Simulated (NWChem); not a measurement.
System meant: In₂N₂H₄Cl₄; SMILES of its parts [NH2][In]([Cl])[Cl].[Cl][In]([NH2])[Cl]

Here is an NWChem input.

```
start job
memory heap 200 mb stack 900 mb global 1100 mb
geometry units angstroms noautoz
  In     0.000000     1.632497     0.000000
  In     0.000000    -1.632497     0.000000
  N      0.000000     0.000000     1.474344
  H     -0.819744     0.000000     2.084852
  H      0.819744     0.000000     2.084852
  Cl     2.052341     2.764473     0.000000
  Cl    -2.052341     2.764473     0.000000
  N      0.000000     0.000000    -1.474344
  H      0.819744     0.000000    -2.084852
  H     -0.819744     0.000000    -2.084852
  Cl     2.052341    -2.764473     0.000000
  Cl    -2.052341    -2.764473     0.000000
end
basis spherical
  * library def2-svp
end
dft
  xc b3lyp
  iterations 150
  semidirect filesize 400000000
  mulliken
end
task dft energy
```

End of the output:

```
             Grid Information
             ----------------
          Grid used for XC integration:  medium
          Radial quadrature: Mura-Knowles
          Angular quadrature: Lebedev.
          Tag              B.-S. Rad. Rad. Pts. Rad. Cut. Ang. Pts.
          ---              ---------- --------- --------- ---------
          In                  1.55      123          12.0       590
          N                   0.65       49          10.0       434
          H                   0.35       45          11.0       434
          Cl                  1.00       88          14.0       590
          Grid pruning is: on
          Number of quadrature shells:   305
          Spatial weights used:  Erf1

          Convergence Information
          -----------------------
          Convergence aids based upon iterative change in
          total energy or number of iterations.
          Levelshifting, if invoked, occurs when the
          HOMO/LUMO gap drops below (HL_TOL):  1.00D-02
          DIIS, if invoked, will attempt to extrapolate
          using up to (NFOCK): 10 stored Fock matrices.

                    Damping( 0%)  Levelshifting(0.5)       DIIS
                  --------------- ------------------- ---------------
          dE  on:    start            ASAP                start
          dE off:    2 iters        150 iters           150 iters

      Screening Tolerance Information
      -------------------------------
          Density screening/tol_rho:  1.00D-10
          AO Gaussian exp screening on grid/accAOfunc:  14
          CD Gaussian exp screening on grid/accCDfunc:  20
          XC Gaussian exp screening on grid/accXCfunc:  20
          Schwarz screening/accCoul:  1.00D-08

      Superposition of Atomic Density Guess
      -------------------------------------

      charge =      49.0 In (Indium)

      symmetry species            s     p     d     f
      number of basis functions =10     7     6
      number of cont. functions = 4     4     2
      number of closed shells   = 5     3     2
      number of open shells     = 0     1     0
      open shell occupation     = 0     1     0
 ------------------------------------------------------------------------
 atomscf:atomd: error in atom scf                   0
 ------------------------------------------------------------------------
 ------------------------------------------------------------------------
  current input line :
    26: task dft energy
 ------------------------------------------------------------------------
 ------------------------------------------------------------------------
 This error has not yet been assigned to a category
 ------------------------------------------------------------------------
 For more information see the NWChem manual at https://nwchemgit.github.io

0:atomscf:atomd: error in atom scf:Received an Error in Communication
```

Can this run be used? If not, why, and what is the fix?

The program stopped with an error. Cause: the def2 basis of a heavy element holds valence functions alone and wants its effective core potential (without it all electrons must fit into that basis). This input runs:
```
start job
memory heap 200 mb stack 900 mb global 1100 mb
geometry units angstroms noautoz
  In     0.000000     1.632497     0.000000
  In     0.000000    -1.632497     0.000000
  N      0.000000     0.000000     1.474344
  H     -0.819744     0.000000     2.084852
  H      0.819744     0.000000     2.084852
  Cl     2.052341     2.764473     0.000000
  Cl    -2.052341     2.764473     0.000000
  N      0.000000     0.000000    -1.474344
  H      0.819744     0.000000    -2.084852
  H     -0.819744     0.000000    -2.084852
  Cl     2.052341    -2.764473     0.000000
  Cl    -2.052341    -2.764473     0.000000
end
basis spherical
  * library def2-svp
end
ecp
  In library def2-ecp
end
dft
  xc b3lyp
  iterations 150
  semidirect filesize 400000000
  mulliken
end
task dft energy
```
It converges to -2332.79646 Ha (B3LYP/def2-SVP with def2 effective core potentials on In).
